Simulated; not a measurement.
Reactions of `[NH2][AlH][SiH2][SiH2]Cl`.

Calculated with an electronic-structure code (gas phase, PBE0-D4/def2-TZVP geometries, no zero-point term in ΔE). CCSD(T)/CBS is the MP2 limit (def2-TZVPP, def2-QZVPP) plus CCSD(T) − MP2 in def2-TZVPP, frozen cores. This one scheme is used for every species. DFT in def2-TZVPP. Elements past krypton have def2 core potentials. For Br, Sb, Te outer-core shells are correlated without core-valence functions, which leaves a few kJ/mol of doubt a bond. Scalar relativity is left out up to krypton. Each species was taken in one conformer, which may not be the lowest. Close contacts that the SMILES don't draw, and that count in the energies: Cl···B 2.10 Å in `B[SiH2][SiH2][SiH2]Cl`.

```
                                                                                       reaction  CCSD(T)/CBS(def2) (kJ/mol)
                            `[NH2][AlH][SiH2][SiH2]Cl` + PH₃ → `P[SiH2]Cl` + `[NH2][AlH][SiH3]`                          -5
       `[NH2][AlH][SiH2][SiH2]Cl` + `B[SiH2]C=O` → `B[SiH2][SiH2][SiH2]Cl` + `[NH2][AlH][CH]=O`                           ?
             `[NH2][AlH][SiH2][SiH2]Cl` + `[SH][SbH2]` → `Cl[SiH2][SbH2]` + `[NH2][AlH][SiH2]S`                           ?
        `[NH2][AlH][SiH2][SiH2]Cl` + `CO[SiH](O)F` → `CO[SiH](F)O[SiH2]Cl` + `[NH2][AlH][SiH3]`                        -104
                        `[NH2][AlH][SiH2][SiH2]Cl` + `C=N` → `C=N[SiH2]Cl` + `[NH2][AlH][SiH3]`                           ?
                         `[NH2][AlH][SiH2][SiH2]Cl` + HBr → `[NH2][AlH][Br]` + `[SiH3][SiH2]Cl`                        -147
              `[NH2][AlH][SiH2][SiH2]Cl` + `O[SiH2]O` → `O[SiH2][SiH2]Cl` + `[NH2][AlH][SiH2]O`                          69
  `[NH2][AlH][SiH2][SiH2]Cl` + `[TeH][SiH]1CO1` → `[NH2][AlH][SiH2][TeH]` + `Cl[SiH2][SiH]1CO1`                          16
`[NH2][AlH][SiH2][SiH2]Cl` + `F[SiH]([SiH3])S` → `F[SiH]([SiH3])[SiH2]Cl` + `[NH2][AlH][SiH2]S`                          36
            `[NH2][AlH][SiH2][SiH2]Cl` + `CB[SiH2]S` → `[NH2][AlH][SiH2]S` + `CB[SiH2][SiH2]Cl`                          10
```

Question: Fill in the missing values. (Estimate.)

Answer: the program gave: `[NH2][AlH][SiH2][SiH2]Cl` + `B[SiH2]C=O` → `B[SiH2][SiH2][SiH2]Cl` + `[NH2][AlH][CH]=O`: -13.6 kJ/mol; `[NH2][AlH][SiH2][SiH2]Cl` + `[SH][SbH2]` → `Cl[SiH2][SbH2]` + `[NH2][AlH][SiH2]S`: -27.2 kJ/mol; `[NH2][AlH][SiH2][SiH2]Cl` + `C=N` → `C=N[SiH2]Cl` + `[NH2][AlH][SiH3]`: -35.5 kJ/mol.

Largest T1 diagnostic: 0.016, for `B[SiH2]C=O`.

Wall times of runs on species here (2 to 13 atoms): PBE0-D4/def2-TZVPP single point (27 runs), 0.5 to 6.5 s each on 2 to 4 threads, plus one NVIDIA H100 GPU for one of the runs; MP2/def2-QZVPP single point (24 runs), 4.9 to 35 s each on 2 to 4 threads, plus one NVIDIA H100 GPU for one of the runs; PBE0-D4/def2-TZVP relaxation (27 runs), 2.5 s to 2.6 min each on 2 to 4 threads, plus one NVIDIA H100 GPU for one of the runs; PBE0-D4/def2-TZVP vibrational analysis (20 runs), 3.5 s to 4.8 min each on 2 to 4 threads. They ran on various AMD EPYC, Arm Neoverse and Intel Xeon processors (where recorded). Some hosts and some GPUs were shared with other jobs. The program was a development build.
